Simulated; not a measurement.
Basis-set extrapolation for `BC[SiH2]N=C=C` (PBE0-D4/def2-TZVP geometry, frozen core). Multiplicity 1, RHF reference.

```
                      def2-TZVPP   def2-QZVPP
                 HF  -486.390367  -486.408421
    MP2 correlation    -0.901110    -0.960803
CCSD(T) correlation    -0.996578      not run
```

Energies in hartree. Use E(X) = E(∞) + A·exp(−7.88·√X) for Hartree–Fock and E(X) = E(∞) + B·X^(−2.97) for correlation, with X = 3 and 4, and add CCSD(T) minus MP2 of the smaller set to the MP2 limit.

**Question.** What is the CCSD(T) energy at the basis-set limit?

**Answer.** HF limit: -486.408421 + (-0.018054) × 0.13774 = -486.41091. MP2 limit: -0.960803 + (-0.059693) × 0.74074 = -1.00502. Higher-order term: -0.996578 − (-0.901110) = -0.09547. Total: -487.51140 hartree, 3.39 eV below CCSD(T)/def2-TZVPP.

Wall times of runs on this molecule (14 atoms): PBE0-D4/def2-TZVPP single point, 4.4 s; CCSD(T)/def2-TZVPP single point, 19 min. They ran on 4 threads of Arm Neoverse V1. The hosts were shared, so the times are rough. The program was a development build.
